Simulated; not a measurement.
The numbers below are computed, except where a source is named.
Ionisation ladder of nobelium, from No XXX to No XXXV. Each ion is in the ground configuration listed by NIST, and IE = E(next ion) - E(this ion). Level of theory: Dirac Kohn-Sham, PBE, spin-unpolarised, spherical densities, point nucleus; open shells fill j = l - 1/2 first (a radial shooting solver on a logarithmic mesh with Libxc functionals).

species,configuration,E (hartree),"IE, Delta-SCF (eV)",<r> HOMO (bohr),"IE, NIST (eV)",kind,error (eV)
No XXX,[Xe] 4f14 5d5,-36467.5859,876.42,0.636,875,theory,+1.4
No XXXI,[Xe] 4f14 5d4,-36435.3782,935.39,0.615,934,theory,+1.4
No XXXII,[Xe] 4f14 5d3,-36401.0033,972.59,0.611,969,theory,+3.6
No XXXIII,[Xe] 4f14 5d2,-36365.2612,1010.1,0.606,1010,theory,+0.1
No XXXIV,[Xe] 4f14 5d1,-36328.1398,1048.0,0.602,1045,theory,+3.0
No XXXV,[Xe] 4f14,-36289.6273,1220.7,0.580,1220,theory,+0.7

Reference values: NIST Atomic Spectra Database (exp. = measured, semi-emp. = semi-empirical, theory = theoretical value adopted there). The ionisation energy per charge of the ion left behind rises most, in proportion, at No XXXV ([Xe] 4f14), from 30.823 to 34.876 eV. Spin polarisation and multiplet splitting are left out, so open shells lie too high by an amount that depends on their filling.

Beside tabulated values, note that spin-unpolarised runs miss the spin-polarisation part of the exchange energy of open shells.

Cost: 7 timed runs behind this took 0.19 to 5.5 s of wall time each (median 0.22 s), on one thread (processor not recorded).
